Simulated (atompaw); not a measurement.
**Building the PAW (atompaw) potential for holmium (Ho) (PBE, scalar-relativistic).**

atompaw 4.2.0.5 was run on this input:

```
Ho 67
GGA-PBE scalarrelativistic loggrid 2001 logderivrange -6 5 276
6 6 5 4 0 0
6 1 0
5 2 0
4 3 11
0 0 0
c
c
c
c
v
v
c
c
c
v
v
c
c
v
v
3
3.00 2.90 2.05 1.85
n
n
y
0.3
n
y
4.25
n
custom rrkj vanderbiltortho sinc
4 -0.5 vpsmatchnc
2.30
2.20
2.55
2.65
3.00
3.00
1.40
1.40
PWSCFOUT
UPFDX 0.0125d0 UPFXMIN -7.d0 UPFZMESH 67.d0
END
```

Command:

```bash
atompaw < Ho.input > Ho.log
```

Output (summary file):

```
[... start of the log left out ...]
         rc =    3.0121183536756688
        irc =         1518
   rc_shape =    2.9115765730333418
    rc_vloc =    2.0593975140944076
    rc_core =    1.8599786470814452
   Vloc: VPS match (norm-conservation) with l= 4;e=  -5.0000E-01
   Projector type: RRKJ pseudization + Vanderbilt ortho.
   Sinc^2 compensation charge shape zeroed at   2.9116E+00

 Number of basis functions     8
 No.   n  nodes  l      Energy         Cp coeff         Occ
  1    5    4    0   -0.3702752E+01 -0.2448581E+01  0.2000000E+01
  2    6    5    0   -0.2784977E+00 -0.5216856E+01  0.2000000E+01
  3    5    3    1   -0.1901297E+01 -0.1912288E+01  0.6000000E+01
  4    6    4    1   -0.8429577E-01 -0.2351068E+01  0.0000000E+00
  5    5    2    2   -0.7665538E-01  0.1246236E+03  0.0000000E+00
  6  999    3    2    0.3000000E+00  0.4695107E+01  0.0000000E+00
  7    4    0    3   -0.2311722E+00 -0.1963425E+01  0.1100000E+02
  8  999    1    3    0.4250000E+01  0.3261105E+01  0.0000000E+00

 Eigenvalues of overlap operator (in the basis of projectors):
    1       -1.87014035E+00
    2        8.69562660E-02
    3        3.79451652E-01
    4        2.12001567E+00
    5        3.07888340E+01
    6        4.00561564E+01
    7        3.57163055E+02
    8        3.10751040E+03

The overlap operator has at least one negative eigenvalue!
It might be not positive definite...
Program is stopping.
This probably means that your projectors are too similar
or that your PAW basis is incomplete.
Advice: try to change your input parameters (f.i. : reference energies).
```

The run stopped because the overlap operator built from these waves and projectors is not positive definite.

The run took about 1.9 min on one core of a shared server CPU.
